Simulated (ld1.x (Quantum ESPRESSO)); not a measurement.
# Building the RRKJ potential for gadolinium (Gd) (PBE, scalar-relativistic).

The input file (ld1.x (Quantum ESPRESSO) 7.5):

```
&input
   title='Gd', zed=64., rel=1, dft='PBE', iswitch=3,
   config='[Xe] 4f6.5 5d1.5 6s2 6p0',
   nld=4, rlderiv=2.90, eminld=-4.0, emaxld=5.0, deld=0.02
 /
 &inputp
   pseudotype=2, tm=.false., lloc=-2, rcloc=1.40,
   nlcc=.false.,
   file_pseudopw='Gd.UPF', file_wfcaegen='ae.wfc', file_wfcncgen='nc.wfc', file_beta='beta', file_chi='chi'
 /
4
6S  1  0   2.00   0.00  2.50  2.50  0.0
5P  2  1   6.00   0.00  1.75  1.75  0.0
5D  3  2   1.50   0.00  2.65  2.65  0.0
4F  4  3   6.50   0.00  1.00  1.00  0.0
 &test
   configts(1)='4f6.5 5p6 5d1.5 6s2 6p0'
 /
```

Command:

```bash
ld1.x < Gd.in > Gd.out
```

The program printed (shortened: banner, matrices, multipoles, cross overlaps and the repeated all-electron block are left out):

```
[... start of the log left out ...]
     s(2S/2S) =  1.000000  <r> =   0.0933  <r2> =    0.0103  r(max) =   0.0794
     s(2P/2P) =  1.000000  <r> =   0.0824  <r2> =    0.0083  r(max) =   0.0642
     s(3S/3S) =  1.000000  <r> =   0.2444  <r2> =    0.0682  r(max) =   0.2239
     s(3P/3P) =  1.000000  <r> =   0.2430  <r2> =    0.0684  r(max) =   0.2212
     s(4S/4S) =  1.000000  <r> =   0.5524  <r2> =    0.3442  r(max) =   0.5174
     s(4P/4P) =  1.000000  <r> =   0.5844  <r2> =    0.3883  r(max) =   0.5372
     s(3D/3D) =  1.000000  <r> =   0.2212  <r2> =    0.0575  r(max) =   0.1811
     s(5S/5S) =  1.000000  <r> =   1.3214  <r2> =    1.9630  r(max) =   1.1956
     s(5P/5P) =  1.000000  <r> =   1.5410  <r2> =    2.6962  r(max) =   1.3379
     s(4D/4D) =  1.000000  <r> =   0.6343  <r2> =    0.4664  r(max) =   0.5577
     s(4F/4F) =  1.000000  <r> =   0.8388  <r2> =    0.9120  r(max) =   0.5647
     s(5D/5D) =  1.000000  <r> =   2.6758  <r2> =    8.8029  r(max) =   1.8986
     s(6S/6S) =  1.000000  <r> =   3.9049  <r2> =   17.3375  r(max) =   3.3321
     s(6P/6P) =  1.000000  <r> =   5.5209  <r2> =   35.2592  r(max) =   4.4421

     ------------------------ End of All-electron run ------------------------

     --------------------- Generating NC pseudopotential ---------------------

      Generating local potential from pseudized AE potential:
      Matching radius rcloc =   1.4000
      Enforcing V''(0)=0 (lloc=-2)

      Local pseudo, rcloc= 1.407 Estimated cut-off energy=    15.82 Ry
     Message from routine compute phi:
     negative determinant

      ld=   0.602147 f2ae  0.480858 faenor  0.124974
           0        1264        1263   101.10068653339655

 %%%%%%%%%%%%%%%%%%%%%%%%%%%%%%%%%%%%%%%%%%%%%%%%%%%%%%%%%%%%%%%%%%%%%%%%%%%%%%
     Error in routine compute_chi (1):
     n is too large
 %%%%%%%%%%%%%%%%%%%%%%%%%%%%%%%%%%%%%%%%%%%%%%%%%%%%%%%%%%%%%%%%%%%%%%%%%%%%%%

     stopping ...
```

The run stopped because the Bessel-function wave could not be built (negative determinant in compute_phi), and the routine for χ then failed on it.

The run took about 0.2 s on one core of a shared server CPU.
